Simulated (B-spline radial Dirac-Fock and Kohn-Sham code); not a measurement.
These are calculated numbers from a radial atomic solver; the model is relaxed Dirac-Fock hole states (ΔSCF) with Breit and QED corrections and a finite nucleus. Free neutral atoms.

Q: Order these X-ray lines by photon energy, lowest first.
A. W Lβ4
B. Rn Lβ6
C. Pa Lβ2
D. Eu Lβ2
E. Hf Lβ4
F. Tl Lβ1

A: D (6837.0 eV), E (8909.7 eV), A (9529.4 eV), F (12212.5 eV), B (13512.7 eV), C (16018.8 eV).
